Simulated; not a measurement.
`C[Si](C)(C)[O][Cu]` + HBr → `[Cu][Br]` + `C[Si](C)(C)O` at 700 K and 1 bar (ligand exchange at a Cu–O bond).

Isolated molecules relaxed with PBE0-D4/def2-TZVP; ΔE leaves out vibrations. CBS: MP2 limit from def2 TZ/QZ plus the TZ coupled-cluster correction, frozen cores. For Br outer-core shells are correlated without core-valence functions, which leaves a few kJ/mol of doubt a bond. Scalar relativity is left out up to krypton. Each species was taken in one conformer, which may not be the lowest.

| species | CCSD(T)/CBS energy (Eh) | H − E (kJ/mol) | S (J/(mol·K)) |
| --- | --- | --- | --- |
| `C[Si](C)(C)[O][Cu]` | -2123.41226 | 409.4 | 587.7 |
| HBr | -2573.91920 | 36.5 | 223.7 |
| `[Cu][Br]` | -4212.85462 | 26.4 | 280.2 |
| `C[Si](C)(C)O` | -484.52812 | 428.5 | 526.5 |

H − E and S are ideal-gas, rigid-rotor, harmonic terms from PBE0-D4/def2-TZVP, for one conformer and one mirror image of each species. 1 Eh = 2625.50 kJ/mol, R = 8.31446 J/(mol·K).

Task: By hand: ΔE, ΔH, ΔS and ΔG.

Result: ΔE = (-4212.85462) + (-484.52812) − (-2123.41226) − (-2573.91920) = -0.05128 Eh = -134.6 kJ/mol. Δ(H − E) = 26.4 + 428.5 − 409.4 − 36.5 = 9.0, so ΔH = -125.6 kJ/mol. ΔS = 280.2 + 526.5 − 587.7 − 223.7 = -4.7 J/(mol·K). ΔG = -125.6 − 700 × (-4.7)/1000 = -122.3 kJ/mol.

Task: By hand: the equilibrium constant, and the temperature at which ΔG would vanish if ΔH and ΔS stayed fixed.

Result: log₁₀ K = −ΔG/(RT ln 10) = 9.1. ΔG = 0 at ΔH/ΔS = 26723 K, far beyond where these terms or the molecules hold.

The number of gas molecules stays the same, so ΔS is small and ΔH decides. A doubt of 5 kJ/mol in ΔE shifts log₁₀ K by 0.4 here. Other conformers and mirror images would add mixing entropy, several J/(mol·K) or more a flexible species. Modes under 60 cm⁻¹, often nearly free rotors, make the harmonic entropy too high. These are equilibria of isolated gas molecules and say nothing of rates. Largest T1 diagnostic: 0.025 (customary marks: 0.02 for closed shells, 0.045 for open ones).

Wall-clock times of runs on species here (2 to 15 atoms): PBE0-D4/def2-TZVP relaxation (4 runs), 2.5 to 39 s each on 2 threads, plus one NVIDIA H100 GPU for 2 of the runs; PBE0-D4/def2-TZVP vibrational analysis (4 runs), 3.5 s to 3 min each on 2 threads, plus one NVIDIA H100 GPU for 2 of the runs. The processor was AMD EPYC 7R13 (where recorded). Some hosts and some GPUs were shared with other jobs. The program was a development build.
